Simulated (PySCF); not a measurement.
The aim was a calculation of phosphoric acid (H$_{3}$O$_{4}$P), singlet, geometry from GFN2-xTB with MP2/STO-3G (PySCF).

Input for PySCF:
```python
from pyscf import gto, scf, mp

mol = gto.M(
    atom='''
O 
P  1 1.587799
O  2 1.464590 1 115.410522
O  2 1.587799 2 115.410522 1 -120.000000
O  2 1.587799 3 115.410522 4 -120.000000
H  1 0.954897 2 109.399747 3 36.331598
H  4 0.954897 2 109.399747 3 36.331598
H  5 0.954897 2 109.399747 3 36.331599
''',
    basis='sto-3g',
    verbose=3,
)

mf = scf.RHF(mol)
mf.kernel()

pt = mp.MP2(mf)
pt.kernel()
print('E(MP2) = %.10f' % pt.e_tot)
mf.analyze()
```

What the program printed (banner, timings and long lists left out):

```
site-packages/pyscf/lib/linalg_helper.py:1407: UserWarning: site-packages/pyscf/scf/addons.py:379: matrix a is not strictly positive definite
  warnings.warn('%s:%s: matrix a is not strictly positive definite' %
Traceback (most recent call last):
  File "site-packages/pyscf/lib/linalg_helper.py", line 1401, in cho_solve
  File "site-packages/scipy/linalg/_basic.py", line 300, in solve
  File "site-packages/scipy/linalg/_basic.py", line 84, in _format_emit_errors_warnings
numpy.linalg.LinAlgError: A singular matrix detected: slice(s) [0] are singular.

During handling of the above exception, another exception occurred:

Traceback (most recent call last):
  File "input.py", line 19, in <module>
  File "<string>", line 2, in kernel
  File "site-packages/pyscf/scf/hf.py", line 2099, in scf
  File "site-packages/pyscf/scf/hf.py", line 127, in kernel
  File "site-packages/pyscf/scf/hf.py", line 2491, in get_init_guess
  File "site-packages/pyscf/scf/hf.py", line 2047, in get_init_guess
  File "site-packages/pyscf/scf/hf.py", line 1948, in init_guess_by_minao
  File "site-packages/pyscf/scf/hf.py", line 483, in init_guess_by_minao
  File "site-packages/pyscf/scf/addons.py", line 379, in project_mo_nr2nr
  File "site-packages/pyscf/lib/linalg_helper.py", line 1409, in cho_solve
  File "site-packages/scipy/linalg/_basic.py", line 300, in solve
  File "site-packages/scipy/linalg/_basic.py", line 84, in _format_emit_errors_warnings
numpy.linalg.LinAlgError: A singular matrix detected: slice(s) [0] are singular.
```

Problem. What went wrong, and how is it mended?

Solution. Row 4 names one atom for both the bond and the angle. The run stops with an error: `numpy.linalg.LinAlgError: A singular matrix detected: slice(s) [0] are singular.`. Mend: name two different atoms.
```diff
 O  2 1.464590 1 115.410522
-O  2 1.587799 2 115.410522 1 -120.000000
+O  2 1.587799 3 115.410522 1 -120.000000
 O  2 1.587799 3 115.410522 4 -120.000000
```
The mended run converges to -634.07014 Eh.
